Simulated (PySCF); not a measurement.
## A single-point calculation

Ba2O(OH)2 (singlet). PySCF 2.14.0, RKS PBE, Ba x2c-SVPall, O x2c-SVPall, H x2c-SVPall; spin-free X2C-1e, Gaussian nucleus; density fitting; no spin-orbit coupling. Purpose: basis and core treatment x2c-SVP.

```python
mol = gto.M(atom='''
Ba    -1.38158     0.00000     2.21330
Ba    -1.38158    -0.00000    -2.21330
O     -1.84572    -0.00000     0.00000
O      0.84900     0.00000     2.69374
H      1.79786     0.00000     2.48249
O      0.84900    -0.00000    -2.69374
H      1.79786    -0.00000    -2.48249''',
    basis={'Ba': 'x2c-SVPall', 'O': 'x2c-SVPall', 'H': 'x2c-SVPall'},
    nucmod='G',
    charge=0, spin=0)
mf = dft.RKS(mol, xc='PBE')
mf.grids.atom_grid = (99, 590)
mf = mf.density_fit()  # fitting sets: Ba AutoAux, O AutoAux, H AutoAux
mf = mf.sfx2c1e()
mf.conv_tol = 1e-08; mf.max_cycle = 55
mf.kernel(dm0)  # dm0: free metal ions and neutral atoms
mf.nuc_grad_method().kernel()
```

Run from Python with OMP_NUM_THREADS=2; the lines above give its settings. Where DIIS fails, smearing, a level shift and second-order steps follow.
It took 32 s on 2 threads of AMD EPYC 9B45 (Zen 5), with other jobs on the host.

(1) Where do the frontier levels lie, over both spins?

(2) What are the Mulliken charges and spins?

(3) What forces act on the atoms (eV/Å)?

## Answers

(1) HOMO -3.94 eV, LUMO -1.54 eV. 

(2) 
```tsv
atom	charge (e)	spin (e)
Ba1	0.785	0.000
Ba2	0.785	0.000
O3	-0.757	0.000
O4	-0.555	0.000
H5	0.149	0.000
O6	-0.555	0.000
H7	0.149	0.000
```

(3) 
```
Ba   0.08  0.00 -0.07
Ba   0.08  0.00  0.07
O    0.05  0.00  0.00
O   -0.13  0.00 -0.10
H    0.02  0.00  0.05
O   -0.13  0.00  0.10
H    0.02  0.00 -0.05
```
Forces carry noise of the integration grid, about 0.01 to 0.03 eV/Å.
